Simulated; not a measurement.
1-fluoro-1-methoxycyclopropane (C4H7FO), SMILES COC1(F)CC1.

The structure is a stationary point at B3LYP-D3(BJ)/def2-SVP. One conformer was computed; it need not be the lowest.

Two levels are set side by side: PBE/def2-SVPD and PBE0/def2-SVPD. Energy differences of separate SCF runs at the same geometry; the states with an electron removed or added have multiplicity 2 and 2. Differences are taken from unrounded values.

| quantity | PBE |
|---|---|
| vertical ionisation energy (eV) | 9.59 |
| vertical singlet–triplet gap (eV) | 6.90 |

Task: These are the PBE values. What does PBE0 give? (Estimate from the structure and the level; the computed values follow.)

Result: 
| quantity | PBE0 | PBE minus PBE0 |
|---|---|---|
| vertical ionisation energy (eV) | 9.97 | -0.38 |
| vertical singlet–triplet gap (eV) | 7.50 | -0.60 |
